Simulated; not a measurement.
Vertical ionisation energy to the doublet of silicon compounds with O, N or halogens, in eV, species as SMILES. Terms: non-relativistic; UHF or UKS for open shells; no dispersion term unless named; each state is the SCF solution reached for its charge and spin; 6-311+G** with 5d, 6d on Na to Ar; no spin-orbit coupling. First-principles rows: single points at B3LYP-D3(BJ) geometries.

wB97M-V/def2-TZVPD is a level with limits of its own, not a measurement.

The rows were drawn at random among computed neutral closed-shell members with both values; the withheld row is one of them. Species whose geometry shows other bonds than their SMILES are left out. No case is left out for the size of its miss. Left out are saddle points of the reference geometry, anions that the best level run finds unbound, excited spin states, species near biochemistry, 298 K rows of species without real B3LYP wavenumbers, cases with under five habitual levels, runs that failed or that the program found above a lower state of the same kind, table entries that another table contradicts, and a share of species set aside by lot. Sets whose x spans too little, or whose line has r² under 0.6, are not shown.

| case | B3LYP/6-311+G** (x) | wB97M-V/def2-TZVPD (y) |
|---|---|---|
| N([SiH](C)C)[SiH2]C | 8.87 | 9.17 |
| CC[Si](N)(N)N [triaminosilylethane] | 8.67 | 9.13 |
| C[Si](F)(C)C | 10.69 | 10.86 |
| C=CN([SiH3])[SiH3] | 8.26 | 8.41 |
| N[Si](N)(N)Cl | 9.44 | 9.87 |
| [SiH3][SiH2]COC | 9.58 | 9.93 |
| N[SiH](N)N | 8.98 | 9.37 |

Question: Fit y = a + b·x by least squares, and use it to estimate the value at wB97M-V/def2-TZVPD for C=C[SiH2]COC [ethenyl(methoxymethyl)silane], where B3LYP/6-311+G** gives 9.39 eV.

Answer: Means: x 9.2129, y 9.5343. Sums about the means: Sxx 3.7427, Sxy 3.6337. Slope b = Sxy/Sxx = 0.9709, intercept a = mean y - b·mean x = 0.590; the rows scatter about the line by 0.111 (root mean square), r² = 0.98. A constant shift, the mean of y - x, would give 9.71 eV. Prediction for C=C[SiH2]COC [ethenyl(methoxymethyl)silane]: 9.71 eV. The value at wB97M-V/def2-TZVPD is 9.86 eV, so the fit misses by -0.15 eV, against -0.47 eV without it. The fit is meant for species like these alone.
